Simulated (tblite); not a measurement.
Method: GFN2-xTB as coded in tblite; computed harmonic values from a numerical Hessian at the method's own geometry, unscaled. Errors from tens to a few hundred cm⁻¹ against measured bands are possible. Modes of hydrogen on silicon can be 10 to 20 % off. One conformer each. Open shells enter through the occupations alone, without spin polarisation, and single modes of such species can be off by tens of per cent. Thermal functions are those of the rigid rotor and harmonic oscillator, without mixing of conformers.

Question: Order these by their zero-point energy, highest first (kcal/mol).
A. `C[SiH](C)N(/N=C\C)CC=C`
B. `[C@H]1(CC[C@H](C#C)CC1)C(F)(F)F`
C. `C[C@H]1CC[C@@H](C(F)(F)F)CC1`
D. `[C-]1([CH]C=CS1)CO` [radical]
E. `C#CC[S+]CC=O` [radical]

Answer: A (135.4), C (125.4), B (113.1), D (57.7), E (56.6).

```json
{"SMILES": "C=CCN(/N=C\\C)[SiH](C)C", "atoms": "26", "mass (u)": "156.11", "symmetry number": "1", "modes under 300 cm⁻¹": "13", "ZPE (kcal/mol)": "135.4", "S translation (cal/(mol K))": "41.1", "S rotation": "30.5", "S vibration": "50.8", "S spin": "0.0", "S": "122.3", "Cp": "53.2"}
{"SMILES": "C[C@H]1CC[C@@H](C(F)(F)F)CC1", "atoms": "24", "mass (u)": "166.10", "symmetry number": "1", "modes under 300 cm⁻¹": "7", "ZPE (kcal/mol)": "125.4", "S translation (cal/(mol K))": "41.3", "S rotation": "30.3", "S vibration": "29.6", "S spin": "0.0", "S": "101.1", "Cp": "43.3"}
{"SMILES": "C#C[C@H]1CC[C@@H](C(F)(F)F)CC1", "atoms": "23", "mass (u)": "176.08", "symmetry number": "1", "modes under 300 cm⁻¹": "8", "ZPE (kcal/mol)": "113.1", "S translation (cal/(mol K))": "41.4", "S rotation": "30.7", "S vibration": "33.2", "S spin": "0.0", "S": "105.3", "Cp": "45.9"}
{"SMILES": "OC[C-]1[CH]C=CS1", "atoms": "13", "mass (u)": "114.01", "symmetry number": "1", "modes under 300 cm⁻¹": "4", "ZPE (kcal/mol)": "57.7", "S translation (cal/(mol K))": "40.1", "S rotation": "27.8", "S vibration": "18.3", "S spin": "1.4", "S": "87.6", "Cp": "29.6"}
{"SMILES": "C#CC[S+]CC=O", "atoms": "13", "mass (u)": "114.01", "symmetry number": "1", "modes under 300 cm⁻¹": "6", "ZPE (kcal/mol)": "56.6", "S translation (cal/(mol K))": "40.1", "S rotation": "28.1", "S vibration": "21.8", "S spin": "1.4", "S": "91.5", "Cp": "31.2"}
```

Entropies and Cp are for 298.15 K and 1 bar.

Run times: 5 timed runs behind this (GFN2-xTB harmonic vibrations; inputs of 13 to 26 atoms) needed 0.29 to 1.3 s of wall time each (median 0.97 s), on one thread of Arm Neoverse V1 or Arm Neoverse V2. The hosts were shared with other jobs, which can slow a run.
